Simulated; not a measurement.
Ti4+, configuration [Ne] 3s1.75 3p6 4f0.25 (fractional occupations, a model configuration).

All-electron calculation, non-relativistic Kohn-Sham, PBE, spin-polarised, spherical densities, point nucleus; open shells are filled with parallel spins first. Program: a radial shooting solver on a logarithmic mesh with Libxc functionals.

Energy parts (hartree):
| part | energy |
|---|---|
| total | -844.82468 |
| kinetic | 844.15234 |
| electron-nucleus | -1963.28168 |
| Hartree | 314.33733 |
| exchange-correlation | -40.03266 |

Orbitals (lengths in bohr, moments of r in powers of bohr; r(max) is where P^2 peaks; r(90%) holds 90 % of the orbital's charge):
| orbital | occ. | eigenvalue (hartree) | r(90%) | <1/r> | r(max) |
|---|---|---|---|---|---|
| 1s up | 1 | -179.9082 | 0.125 | 21.53 | 0.04613 |
| 1s down | 1 | -179.9040 | 0.125 | 21.53 | 0.04613 |
| 2s up | 1 | -21.72127 | 0.508 | 4.494 | 0.2713 |
| 2s down | 1 | -21.71737 | 0.508 | 4.494 | 0.2713 |
| 2p up | 3 | -18.50383 | 0.478 | 4.430 | 0.2206 |
| 2p down | 3 | -18.49984 | 0.478 | 4.430 | 0.2206 |
| 3s up | 1 | -4.28169 | 1.45 | 1.439 | 0.8610 |
| 3s down | 0.75 | -4.26517 | 1.45 | 1.438 | 0.8612 |
| 3p up | 3 | -3.40620 | 1.55 | 1.337 | 0.8796 |
| 3p down | 3 | -3.39031 | 1.55 | 1.337 | 0.8799 |
| 4f up | 0.25 | -0.63374 | 5.39 | 0.3153 | 3.229 |

The highest occupied level is 4f up at -17.245 eV. The electron density at the nucleus is 7133 e/bohr^3. The density falls to 0.001 e/bohr^3 at r = 2.80 bohr. Spin moment in Bohr magnetons: 0.5. Virial ratio -V/T = 2.00080. The spin density at the nucleus is 10.51 e/bohr^3 (1s 0.09, 2s 0.03, 3s 10.39), a Fermi contact field of 551 T. Summed over all electrons, <r^2> = 13.82 bohr^2, which gives a Langevin (diamagnetic) susceptibility term of -10.9 x 10^-6 cm^3/mol.

Time and hardware: the run behind this took 0.15 s on one thread (processor not recorded).
